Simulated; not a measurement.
**Nudged elastic band run: BBrFH3**

The input (input.yaml):

```yaml
crystal:
  periodic: [false, false, false]
  atoms:
    - { symbol: B, position_ang: [-0.007573, 0.301353, -0.065902] }
    - { symbol: F, position_ang: [-0.016176, 0.713718, 1.193146] }
    - { symbol: H, position_ang: [1.06329, 0.202155, -0.616893] }
    - { symbol: H, position_ang: [-1.073863, 0.13271, -0.608865] }
    - { symbol: Br, position_ang: [0.093926, -2.645766, 0.879434] }
    - { symbol: H, position_ang: [0.085095, -1.98737, 2.14138] }
basis:
  gaussian: { orbitals: def2-SVP }
hamiltonian:
  xc: pbe0
neb:
  order_check: false
  images: 9
  f_tol: 0.05
  max_iterations: 57
  final_atoms:
    - { symbol: B, position_ang: [0.01592036, -0.39835758, -0.11311491] }
    - { symbol: F, position_ang: [0.00906014, 0.11426416, 1.68466357] }
    - { symbol: H, position_ang: [1.0575917, 0.09046021, -0.45584844] }
    - { symbol: H, position_ang: [-1.05930733, 0.02098289, -0.44410563] }
    - { symbol: Br, position_ang: [0.08153756, -2.34023383, 0.23971481] }
    - { symbol: H, position_ang: [0.03989656, -0.77031585, 2.01099061] }
  initial_path:
    images:
      - { positions_ang: [[-0.007573, 0.301353, -0.065902], [-0.016176, 0.713718, 1.193146], [1.06329, 0.202155, -0.616893], [-1.073863, 0.13271, -0.608865], [0.093926, -2.645766, 0.879434], [0.085095, -1.98737, 2.14138]] }
      - { positions_ang: [[-0.00637909, 0.24202556, -0.05163493], [-0.01291821, 0.56863123, 1.28958712], [1.05628848, 0.16425545, -0.61162963], [-1.06563286, 0.10786462, -0.60479178], [0.09542591, -2.56075973, 0.84782032], [0.07791476, -1.80521713, 2.05294891]] }
      - { positions_ang: [[-0.00518517, 0.18269811, -0.03736786], [-0.00966043, 0.42354445, 1.38602825], [1.04928697, 0.12635589, -0.60636627], [-1.05740273, 0.08301925, -0.60071857], [0.09692583, -2.47575345, 0.81620663], [0.07073453, -1.62306425, 1.96451782]] }
      - { positions_ang: [[-0.00399126, 0.12337067, -0.0231008], [-0.00640264, 0.27845768, 1.48246937], [1.04228545, 0.08845634, -0.6011029], [-1.04917259, 0.05817387, -0.59664535], [0.09842574, -2.39074718, 0.78459295], [0.06355429, -1.44091138, 1.87608673]] }
      - { positions_ang: [[-0.00279734, 0.06404323, -0.00883373], [-0.00314485, 0.1333709, 1.57891049], [1.03528393, 0.05055678, -0.59583953], [-1.04094245, 0.0333285, -0.59257214], [0.09992566, -2.30574091, 0.75297926], [0.05637406, -1.25875851, 1.78765564]] }
      - { positions_ang: [[-0.00160343, 0.00471578, 0.00543334], [0.00011293, -0.01171587, 1.67535162], [1.02828241, 0.01265723, -0.59057617], [-1.03271231, 0.00848312, -0.58849892], [0.10142557, -2.22073463, 0.72136558], [0.04919382, -1.07660564, 1.69922456]] }
      - { positions_ang: [[0.00190133, -0.07589889, -0.01827631], [0.00190238, 0.01348013, 1.67721401], [1.03414427, 0.02821783, -0.56363062], [-1.03803132, 0.01098308, -0.55962026], [0.09744797, -2.24463447, 0.62503542], [0.04733437, -1.01534768, 1.76157777]] }
      - { positions_ang: [[0.00540609, -0.15651356, -0.04198596], [0.00369182, 0.03867614, 1.6790764], [1.04000613, 0.04377842, -0.53668508], [-1.04335032, 0.01348303, -0.5307416], [0.09347037, -2.26853431, 0.52870527], [0.04547492, -0.95408972, 1.82393098]] }
      - { positions_ang: [[0.00891084, -0.23712824, -0.06569561], [0.00548126, 0.06387215, 1.68093879], [1.04586799, 0.05933902, -0.50973953], [-1.04866932, 0.01598298, -0.50186295], [0.08949277, -2.29243415, 0.43237511], [0.04361546, -0.89283176, 1.88628419]] }
      - { positions_ang: [[0.0124156, -0.31774291, -0.08940526], [0.0072707, 0.08906815, 1.68280118], [1.05172985, 0.07489962, -0.48279399], [-1.05398832, 0.01848294, -0.47298429], [0.08551516, -2.31633399, 0.33604496], [0.04175601, -0.83157381, 1.9486374]] }
      - { positions_ang: [[0.01592036, -0.39835758, -0.11311491], [0.00906014, 0.11426416, 1.68466357], [1.0575917, 0.09046021, -0.45584844], [-1.05930733, 0.02098289, -0.44410563], [0.08153756, -2.34023383, 0.23971481], [0.03989656, -0.77031585, 2.01099061]] }
```

Run as:

```bash
$ dft run input.yaml --threads 1 --pin off --max-ram 2048MiB --backend cpu --events-out ev --progress --plain --runs-dir out
```

Output, in part (warnings, iteration lines, the closing report on the highest movable image, with atoms numbered from 0):

```
NEB end point (image 0): max|allowed force component| = 8.206e-3 eV/Å (the criterion of neb.relax_end_points is 1.000e-2)
NEB end point (image 10): max|allowed force component| = 2.184e-2 eV/Å (the criterion of neb.relax_end_points is 1.000e-2)
NEB iter   1: max|band force component| = 5.011e0 eV/Å  barrier→ = 1.9754 eV  barrier← = 1.4322 eV  Δτ_max = 0.1991 Å  (263 SCF iters)
NEB iter   2: max|band force component| = 2.730e0 eV/Å  barrier→ = 1.0131 eV  barrier← = 0.4699 eV  Δτ_max = 0.1754 Å  (273 SCF iters)
NEB iter   3: max|band force component| = 1.792e0 eV/Å  barrier→ = 0.8892 eV  barrier← = 0.3460 eV  Δτ_max = 0.1961 Å  (258 SCF iters)
NEB iter   4: max|band force component| = 4.871e0 eV/Å  barrier→ = 1.2607 eV  barrier← = 0.7175 eV  Δτ_max = 0.0990 Å  (264 SCF iters)
NEB iter   5: max|band force component| = 2.006e0 eV/Å  barrier→ = 0.9775 eV  barrier← = 0.4343 eV  Δτ_max = 0.0859 Å  (260 SCF iters)
NEB iter   6: max|band force component| = 1.257e0 eV/Å  barrier→ = 0.9029 eV  barrier← = 0.3597 eV  Δτ_max = 0.1215 Å  (260 SCF iters)
NEB iter   7: max|band force component| = 6.613e-1 eV/Å  barrier→ = 0.8224 eV  barrier← = 0.2792 eV  Δτ_max = 0.0548 Å  (257 SCF iters)
NEB iter   8: max|band force component| = 3.399e-1 eV/Å  barrier→ = 0.8033 eV  barrier← = 0.2601 eV  CI = image 7  Δτ_max = 0.0427 Å  (241 SCF iters)
NEB iter   9: max|band force component| = 1.403e-1 eV/Å  barrier→ = 0.8010 eV  barrier← = 0.2578 eV  CI = image 7  Δτ_max = 0.0364 Å  (238 SCF iters)
NEB iter  10: max|band force component| = 4.067e-1 eV/Å  barrier→ = 0.8006 eV  barrier← = 0.2574 eV  CI = image 7  Δτ_max = 0.0182 Å  (235 SCF iters)
NEB iter  11: max|band force component| = 1.952e-2 eV/Å  barrier→ = 0.8006 eV  barrier← = 0.2574 eV  CI = image 7  Δτ_max = 0.0000 Å  (446 SCF iters)
Total energy: -73465.50717542 eV, -2699.8075919874 hartree
Atom 0 at     0.010964    -0.183478     0.048449 Å, force    -0.000654    -0.001684     0.000010 eV/Å
Atom 1 at     0.005036     0.149930     1.533541 Å, force     0.000590    -0.005104    -0.001386 eV/Å
Atom 2 at     1.064755     0.087428    -0.457870 Å, force     0.000820     0.000244     0.000443 eV/Å
Atom 3 at    -1.061113     0.019621    -0.451286 Å, force     0.000032    -0.000293     0.001334 eV/Å
Atom 4 at     0.080830    -2.311439     0.586564 Å, force     0.000115     0.003646     0.000569 eV/Å
Atom 5 at     0.044226    -1.045262     1.662903 Å, force    -0.000903     0.003191    -0.000970 eV/Å
Dipole moment:     0.002438    -0.059142     0.143182 e Å
```

The forces met the threshold. A vibrational analysis at the climbing image gives one clearly imaginary mode, 874i cm⁻¹: a first-order saddle point. The orbitals stay closed-shell, which can raise the energy where a bond breaks towards radicals; this wasn't checked here.

Final band (atoms are numbered from 1 in the order of the input):

| image | path coordinate (Å) | energy (kcal/mol) | Br5–H6 (Å) | B1–Br5 (Å) | F2–H6 (Å) |
| --- | --- | --- | --- | --- | --- |
| 0 | 0.00 | 0.0 | 1.42 | 3.10 | 2.86 |
| 1 | 0.22 | 0.1 | 1.42 | 3.06 | 2.59 |
| 2 | 0.44 | 0.5 | 1.42 | 2.98 | 2.36 |
| 3 | 0.66 | 1.5 | 1.43 | 2.85 | 2.14 |
| 4 | 0.88 | 3.7 | 1.43 | 2.68 | 1.92 |
| 5 | 1.10 | 8.1 | 1.45 | 2.49 | 1.68 |
| 6 | 1.32 | 14.6 | 1.52 | 2.32 | 1.44 |
| 7 | 1.53 | 18.5 | 1.66 | 2.20 | 1.20 |
| 8 | 1.76 | 15.6 | 1.87 | 2.09 | 1.03 |
| 9 | 1.98 | 13.1 | 2.11 | 2.02 | 0.97 |
| 10 | 2.20 | 12.5 | 2.37 | 1.97 | 0.94 |

Run time: 4.1 min on 1 thread of Arm Neoverse V1 (shared host), peak memory 0.17 GiB.
